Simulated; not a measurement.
A set of 12 reactions (ligand exchange), with CCSD(T)/CBS values in kJ/mol:

```csv
reaction,ΔE
`CC(C)(C)[O][Ga]([Cl])[Cl]` + `O[SiH3]` → `[SiH3][O][Ga]([Cl])[Cl]` + `CC(C)(C)O`,-10.1
`[CH3][AlH][BH]O` + HCl → `OBCl` + `[CH3][AlH2]`,-141.8
`CC[SiH](O)P` + `CNC` → `CN(C)P` + `CC[SiH2]O`,37.4
`[SiH3][GeH]1[CH2][Se]1` + `C=C(F)S` → `C=C(F)S[SiH3]` + `[CH2]1[GeH2][Se]1`,-28.8
`C[SiH](O)I` + `O[SiH](O)O` → `C[SiH](O)O[SiH](O)O` + HI,-38.7
`[CH3][SnH]([CH3])[AlH2]` + HCl → `[AlH2][Cl]` + `[CH3][SnH2][CH3]`,-129.9
`O=COC[SiH2]S` + `C=N` → `C=N[SiH2]S` + `COC=O`,-59.2
`[OH][SnH2][NH][SiH3]` + H₂Se → `[OH][SnH2][SeH]` + `N[SiH3]`,-66.1
`CB[CH2][SbH][GaH][OH]` + NH₃ → `[NH2][GaH][OH]` + `CB[CH2][SbH2]`,60.4
`O[Si@H](Cl)C[Si@@H](O)F` + `O[SiH](O)S` → `O[SiH](O)S[SiH](O)F` + `C[SiH](O)Cl`,-59.1
`Cl[SiH2][ZnH]` + `C=C=N` → `C=C=N[SiH2]Cl` + `[ZnH2]`,-50.3
`[SiH3][S][GaH][SiH3]` + CH₃SH → `CS[SiH3]` + `[SiH3][GaH][SH]`,5.3
```

Program: an electronic-structure code. Geometries: PBE0-D4/def2-TZVP. ΔE: electronic, gas phase. CCSD(T)/CBS adds triple-zeta CCSD(T) − MP2 to the extrapolated MP2 energy (def2 sets, frozen cores). This one scheme is used for every species. DFT in def2-TZVPP. B3LYP here is the variant with VWN-RPA as its local correlation; programs differ in this. Elements past krypton have def2 core potentials. For Ga, Ge, I, Sb, Se, Sn outer-core shells are correlated without core-valence functions, which leaves a few kJ/mol of doubt a bond. Scalar relativity is left out up to krypton. Each species was taken in one conformer, which may not be the lowest. Close contacts that the SMILES don't draw, and that count in the energies: H···Ga 2.02 Å in `CB[CH2][SbH][GaH][OH]`.

**Question.** Give the mean, mean absolute and largest difference (level minus CCSD(T)/CBS, kJ/mol) for: PBE-D4, PBE0-D4, ωB97X-V, ωB97M-V, B2PLYP, PBE0, B3LYP, HF/def2-TZVPP, SCS-MP2/def2-TZVPP, CCSD/def2-TZVPP, CCSD(T)/def2-TZVPP, MP2/def2-QZVPP, SCS-MP2/def2-QZVPP, HF/CBS(def2). (Best estimate.)

**Answer.** The calculation gave: 
```json
{"level": "PBE-D4", "mean": "4.7", "mean absolute": "7.4", "largest": "12.6"}
{"level": "PBE0-D4", "mean": "2.1", "mean absolute": "4.6", "largest": "-8.3"}
{"level": "ωB97X-V", "mean": "-3.3", "mean absolute": "3.6", "largest": "-16.4"}
{"level": "ωB97M-V", "mean": "-3.4", "mean absolute": "3.6", "largest": "-8.6"}
{"level": "B2PLYP", "mean": "-4.9", "mean absolute": "4.9", "largest": "-15.7"}
{"level": "PBE0", "mean": "0.7", "mean absolute": "4.9", "largest": "10.9"}
{"level": "B3LYP", "mean": "-5.2", "mean absolute": "5.9", "largest": "-24.3"}
{"level": "HF/def2-TZVPP", "mean": "-14.9", "mean absolute": "15.6", "largest": "-55.7"}
{"level": "SCS-MP2/def2-TZVPP", "mean": "-4.5", "mean absolute": "5.8", "largest": "-12.8"}
{"level": "CCSD/def2-TZVPP", "mean": "-2.4", "mean absolute": "4.3", "largest": "-14.3"}
{"level": "CCSD(T)/def2-TZVPP", "mean": "-0.8", "mean absolute": "2.7", "largest": "-9.0"}
{"level": "MP2/def2-QZVPP", "mean": "-2.4", "mean absolute": "5.1", "largest": "-12.6"}
{"level": "SCS-MP2/def2-QZVPP", "mean": "-4.5", "mean absolute": "5.0", "largest": "-11.3"}
{"level": "HF/CBS(def2)", "mean": "-15.7", "mean absolute": "16.3", "largest": "-58.2"}
```

The largest T1 diagnostic in the set is 0.016, for `[ZnH2]` (customary mark 0.02).

CCSD(T)/CBS is a level of theory with its own doubt, and the functionals carry their triple-zeta basis error, so these figures describe this set and don't rank the functionals.

Wall times of runs on species here (2 to 17 atoms): PBE-D4/def2-TZVPP single point (47 runs), 0.25 to 12 s each on 2 to 4 threads, plus one NVIDIA H100 GPU for 6 of the runs; B97M-V/def2-TZVPP single point (35 runs), 0.7 to 14 s each on 2 to 4 threads, plus one NVIDIA H100 GPU for 2 of the runs; wB97M-V/def2-TZVPP single point (47 runs), 0.8 to 19 s each on 2 to 4 threads, plus one NVIDIA H100 GPU for 6 of the runs; CCSD(T)/def2-QZVPP single point (11 runs), 0.95 s to 6.2 min each on 2 to 4 threads; PBE0-D4/def2-TZVP relaxation (47 runs), 0.65 s to 4.4 min each on 2 to 4 threads, plus one NVIDIA H100 GPU for 6 of the runs; PBE0-D4/def2-TZVP vibrational analysis (32 runs), 1.5 s to 2.7 min each on 2 to 4 threads. They ran on various AMD EPYC, Arm Neoverse and Intel Xeon processors (where recorded). Some hosts and some GPUs were shared, and the program was a development build.
